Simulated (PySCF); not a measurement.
These are PySCF with PBE-D3(BJ)/def2-TZVP // PBE0-D4/def2-SVP values and carry that method's errors. Isolated molecules, 0 K electronic values unless said otherwise. One relaxed conformer stands for a flexible species; it need not be the lowest. 

Reference species (SMILES): `COC([SiH3])(OC)OC` (neutral, multiplicity 1).

The HOMO–LUMO gap is 5.90 eV.

Changed species: `[SiH3]C([SiH3])([SiH3])[SiH3]` (4 of 4 OCH3 replaced by SiH3; the reference has 1 of 4 OCH3 replaced by SiH3).

Q: Predict the effect on the HOMO–LUMO gap.

A: the HOMO–LUMO gap rises by 0.55 eV, to 6.45 eV.
